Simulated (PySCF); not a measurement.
Isomers of C6H7FSSi.

All values: CAM-B3LYP/def2-SVPD (PySCF) at GFN2-xTB geometries, gas phase, one conformer each. Core orbitals are frozen in the response; Δα² is half the sum of the squared differences of the principal polarisabilities.

Question: Rank by mean static polarisability, lowest first.
A. `[CH:1]#[C:2][C:3]1=[CH:4][S:5][C@H:6]([F:7])[CH2:8][SiH2:9]1` with C3–C4–S5–C6 12°, C4–S5–C6–F7 71°, S5–C6–C8–Si9 71°, C6–C8–Si9–C3 -47°
B. `[CH:1]#[C:2][C:3]1=[CH:4][S:5][Si@H:6]([F:7])[CH2:8][CH2:9]1` with C3–C4–S5–Si6 -35°, C4–S5–Si6–F7 136°, S5–Si6–C8–C9 24°, Si6–C8–C9–C3 -64°
C. `[CH:1]#[C:2][C@@H:3]1[CH2:4][Si@@H:5]([F:6])[CH2:7][C:8]1=[S:9]` with C2–C3–C4–Si5 -82°, C3–C4–Si5–F6 -130°, C4–Si5–C7–C8 -7°, Si5–C7–C8–S9 -147°

Answer: C (16.10 Å³), B (16.83 Å³), A (17.36 Å³).

Question: Rank by polarisability anisotropy Δα, highest first.
A. `[CH:1]#[C:2][C@@H:3]1[CH2:4][Si@@H:5]([F:6])[CH2:7][C:8]1=[S:9]` with C2–C3–C4–Si5 -82°, C3–C4–Si5–F6 -130°, C4–Si5–C7–C8 -7°, Si5–C7–C8–S9 -147°
B. `[CH:1]#[C:2][C:3]1=[CH:4][S:5][C@@H:6]([F:7])[SiH2:8][CH2:9]1` with C3–C4–S5–C6 -4°, C4–S5–C6–F7 -85°, S5–C6–Si8–C9 -58°, C6–Si8–C9–C3 55°
C. `[CH:1]#[C:2][C:3]1=[CH:4][S:5][C@H:6]([F:7])[CH2:8][SiH2:9]1` with C3–C4–S5–C6 12°, C4–S5–C6–F7 71°, S5–C6–C8–Si9 71°, C6–C8–Si9–C3 -47°
D. `[CH:1]#[C:2][Si@:3]([F:4])([C:5]#[C:6][CH3:7])[S:8][CH3:9]` with C2–Si3–S8–C9 64°

Answer: C (10.41 Å³), B (9.98 Å³), D (5.32 Å³), A (4.88 Å³).

Question: Rank by HOMO–LUMO gap, lowest first.
A. `[CH:1]#[C:2][C:3]1=[CH:4][S:5][C@H:6]([F:7])[CH2:8][SiH2:9]1` with C3–C4–S5–C6 12°, C4–S5–C6–F7 71°, S5–C6–C8–Si9 71°, C6–C8–Si9–C3 -47°
B. `[CH:1]#[C:2][C:3]1=[CH:4][S:5][Si@H:6]([F:7])[CH2:8][CH2:9]1` with C3–C4–S5–Si6 -35°, C4–S5–Si6–F7 136°, S5–Si6–C8–C9 24°, Si6–C8–C9–C3 -64°
C. `[CH:1]#[C:2][C@@H:3]1[CH2:4][Si@@H:5]([F:6])[CH2:7][C:8]1=[S:9]` with C2–C3–C4–Si5 -82°, C3–C4–Si5–F6 -130°, C4–Si5–C7–C8 -7°, Si5–C7–C8–S9 -147°
D. `[CH:1]#[C:2][Si@:3]([F:4])([C:5]#[C:6][CH3:7])[S:8][CH3:9]` with C2–Si3–S8–C9 64°

Answer: C (6.66 eV), A (7.44 eV), B (7.64 eV), D (8.27 eV).

All values together:

```csv
SMILES,μ (D),HOMO (eV),LUMO (eV),α (Å³),Δα (Å³)
C#CC1=CS[C@H](F)C[SiH2]1,1.84,-7.62,-0.18,17.36,10.41
C#CC1=CS[Si@H](F)CC1,2.26,-7.74,-0.11,16.83,10.21
C#C[C@@H]1C[Si@@H](F)CC1=S,2.92,-7.85,-1.19,16.10,4.88
C#CC1=CS[C@@H](F)[SiH2]C1,1.81,-7.50,0.11,17.39,9.98
C#C[Si@](F)(C#CC)SC,4.20,-8.27,-0.01,16.76,5.32
```

Conformers: `[CH:1]#[C:2][C:3]1=[CH:4][S:5][C@H:6]([F:7])[CH2:8][SiH2:9]1` with C3–C4–S5–C6 12°, C4–S5–C6–F7 71°, S5–C6–C8–Si9 71°, C6–C8–Si9–C3 -47°; `[CH:1]#[C:2][C:3]1=[CH:4][S:5][Si@H:6]([F:7])[CH2:8][CH2:9]1` with C3–C4–S5–Si6 -35°, C4–S5–Si6–F7 136°, S5–Si6–C8–C9 24°, Si6–C8–C9–C3 -64°; `[CH:1]#[C:2][C@@H:3]1[CH2:4][Si@@H:5]([F:6])[CH2:7][C:8]1=[S:9]` with C2–C3–C4–Si5 -82°, C3–C4–Si5–F6 -130°, C4–Si5–C7–C8 -7°, Si5–C7–C8–S9 -147°; `[CH:1]#[C:2][C:3]1=[CH:4][S:5][C@@H:6]([F:7])[SiH2:8][CH2:9]1` with C3–C4–S5–C6 -4°, C4–S5–C6–F7 -85°, S5–C6–Si8–C9 -58°, C6–Si8–C9–C3 55°; `[CH:1]#[C:2][Si@:3]([F:4])([C:5]#[C:6][CH3:7])[S:8][CH3:9]` with C2–Si3–S8–C9 64°.

Run times: 5 timed runs behind this (TDDFT CAM-B3LYP/def2-SVPD; inputs of 16 atoms) needed 2.2 to 2.6 min of wall time each (median 2.3 min), on one thread of Arm Neoverse N1. The hosts were shared with other jobs, which can slow a run.
